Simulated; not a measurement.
# Ligand exchange: C2H5Cl + GeH3I → C2H5I + GeH3Cl

Species: C2H5Cl (chloroethane) `CCCl`, singlet; GeH3I `[GeH3][I]`, singlet; C2H5I (iodoethane) `CCI`, singlet; GeH3Cl (chlorogermane) `[Cl][GeH3]`, singlet. The partners trade Cl for I: C–Cl and Ge–I bonds give way to C–I and Ge–Cl.

Shapes, held fixed at every level: PBE0-D4/def2-TZVP. Programs: an electronic-structure code. The zero-point and thermal change to 298 K, harmonic and unscaled (PBE0-D4/def2-TZVP), is -1.0 kJ/mol.

```json
{"level": "HF/def2-SVP", "kind": "Hartree–Fock", "ΔH(298 K) (kJ/mol)": "-0.1", "less CCSD(T)/def2-TZVPP": "+9.4", "core time (sum over the molecules)": "–"}
{"level": "SPW92/def2-TZVPP", "kind": "LDA", "ΔH(298 K) (kJ/mol)": "+1.1", "less CCSD(T)/def2-TZVPP": "+10.6", "core time (sum over the molecules)": "7.3 s"}
{"level": "PBE-D4/def2-TZVPP", "kind": "GGA", "ΔH(298 K) (kJ/mol)": "-2.5", "less CCSD(T)/def2-TZVPP": "+7.0", "core time (sum over the molecules)": "13 s"}
{"level": "BHLYP-D4/def2-TZVPP", "kind": "global hybrid", "ΔH(298 K) (kJ/mol)": "-2.5", "less CCSD(T)/def2-TZVPP": "+7.0", "core time (sum over the molecules)": "18 s"}
{"level": "PBE0-D4/def2-TZVPP", "kind": "global hybrid", "ΔH(298 K) (kJ/mol)": "-0.7", "less CCSD(T)/def2-TZVPP": "+8.8", "core time (sum over the molecules)": "14 s"}
{"level": "B2PLYP/def2-TZVPP", "kind": "double hybrid", "ΔH(298 K) (kJ/mol)": "-6.1", "less CCSD(T)/def2-TZVPP": "+3.4", "core time (sum over the molecules)": "30 s"}
{"level": "CCSD(T)/def2-TZVPP", "kind": "coupled cluster or CI", "ΔH(298 K) (kJ/mol)": "-9.5", "less CCSD(T)/def2-TZVPP": "0.0", "core time (sum over the molecules)": "3.7 min"}
```

The highest level, CCSD(T)/def2-TZVPP, gives ΔH(298 K) = -9.5 kJ/mol; the levels span -9.5 to +1.1. They disagree on the sign: 1 of 7 are positive. The column of differences is taken from that level and isn't an error. No measured value is set beside it here. For atoms past krypton def2 sets carry core potentials with scalar relativity. Relativity is left out for Ge. Outer-core shells of Ge, I are correlated, in sets that cover them unevenly. CCSD(T)/def2-TZVPP lies outside the range of all other levels here, so it shouldn't be taken on trust. Core time is wall time times threads, on shared x86 and Arm servers, and rough.

Timing: 32 timed runs behind this (inputs of 5 to 8 atoms) took 0.45 to 66 s of wall time each (median 1.9 s), on 2 to 4 threads of various Arm Neoverse and Intel Xeon processors (where recorded). Among them: PBE-D4/def2-TZVPP single point (4 runs), 0.7 to 1.9 s each; PBE0-D4/def2-TZVPP single point (4 runs), 0.85 to 2 s each; CCSD(T)/def2-SVP single point (4 runs), 0.7 to 1.9 s each; BHLYP-D4/def2-TZVPP single point (4 runs), 1.1 to 2.1 s each; CCSD(T)/def2-TZVPP single point (4 runs), 4.3 to 41 s each; PBE0-D4/def2-TZVP vibrational analysis (4 runs), 13 to 66 s each. Each time covers all that its run computed. Some hosts were shared with other jobs. The program was a development build.
